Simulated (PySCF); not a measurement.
Compound: C2H9NSeSi.
Bonds: C1–N2, N2–C3, N2–Si4, Si4–Se5. Hydrogens: H6, H7, H8 on C1; H9, H10, H11 on C3; H12, H13 on Si4; H14 on Se5.

Method: PBE0-D3(BJ)/def2-SVP geometry optimisation, gas phase (PySCF).

Question: Give the optimised bond lengths and angles.

Answer: 
| bond | length (Å) |
| --- | --- |
| C1–N2, N2–C3 | 1.441 |
| N2–Si4 | 1.726 |
| Si4–Se5 | 2.296 |
| C1–H6 and 5 like bonds | 1.105 |
| Si4–H12, Si4–H13 | 1.495 |
| Se5–H14 | 1.470 |

Bonds in one row agree within 0.01 Å and their mean is given. A selection of angles:
| angle | degrees |
| --- | --- |
| N2–C1–H6 | 111.0 |
| H6–C1–H7 | 107.2 |
| C1–N2–C3 | 114.7 |
| C1–N2–Si4 | 122.8 |
| C3–N2–Si4 | 121.7 |
| N2–C3–H9 | 112.6 |
| N2–C3–H11 | 110.4 |
| N2–Si4–Se5 | 109.8 |
| N2–Si4–H12 | 116.0 |
| N2–Si4–H13 | 105.6 |
| Se5–Si4–H12 | 104.3 |
| Se5–Si4–H13 | 111.6 |
| H12–Si4–H13 | 109.7 |
| Si4–Se5–H14 | 93.1 |

Dihedral angles: C1–N2–Si4–Se5 -136° (anticlinal); H14–Se5–Si4–N2 -128° (anticlinal). The mirror-image conformer, all signs reversed, is as good.

Si4 (SiH2 silicon) is distorted tetrahedral (angles from 104.3° to 116.0°). N2 (silicon-bound nitrogen) is almost planar (angles 122.8°, 121.7° and 114.7°, sum 359.2°, 0.08 Å off the plane of its three neighbours). Of the pairs four or more bonds apart, H8···H13 is among the closest relative to their van der Waals radii: 2.39 Å, 100 % of the sum of Bondi's values.

Point group: C1 (no symmetry element, even within 0.4 Å). PBE0-D3(BJ)/def2-SVP frequencies: not computed here. The numbers are those of one conformer (C1–N2–Si4–Se5 -136°, N2–Si4–Se5–H -128°).

The PBE0-D3(BJ)/def2-SVP geometry optimisation behind this (14 atoms in its input) took 2 min of wall time on one thread of AMD EPYC 7R13, with a peak memory of 0.54 GiB. The host was shared with other jobs, which can slow a run.
